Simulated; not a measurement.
Coupled-cluster diagnostics for In(NHMe2)H3 (C₂H₁₀InN).

Geometry of the singlet (PBE-D4/def2-SVP):

```xyz
14

In   -0.3969    2.0365    0.2241
N    -0.1578   -0.3665    0.3070
C     1.2491   -0.7509    0.4859
C    -0.7863   -0.9970   -0.8621
H    -0.6861   -0.6250    1.1516
H     1.6503   -0.2776    1.4024
H     1.8393   -0.3798   -0.3756
H     1.3826   -1.8549    0.5542
H    -0.7150   -2.1084   -0.8352
H    -1.8514   -0.7013   -0.9164
H    -0.2851   -0.6361   -1.7824
H     0.3957    2.3637    1.7576
H    -2.1524    2.0516    0.1519
H     0.5141    2.2458   -1.2630
```

In the def2 sets In takes a core potential; there is no spin–orbit coupling. Correlated methods freeze 7 core orbitals; core or outer-core shells of In are correlated, in sets that lack core-valence functions.

Estimate the CCSD(T) correlation energy, the shares of MP2 and (T), T1 and the reference's ⟨S²⟩ for: charge 0, singlet, own geometry in def2-TZVP; and the rough time on 4 threads of Arm Neoverse V1 on a shared host.


| state | basis | correlation (eV) | MP2 share (%) | (T) share (%) | T1 | ⟨S²⟩ (pure) | wall time |
| --- | --- | --- | --- | --- | --- | --- | --- |
| charge 0, singlet, own geometry | def2-TZVP | -25.652 | 91.6 | 3.2 | 0.013 | 0.00 (0.00) | 2 min |
Customary marks for T1 are 0.02 (closed shells), 0.045 (open shells) and about 0.05 (3d metals). T1 stays under 0.02 throughout.
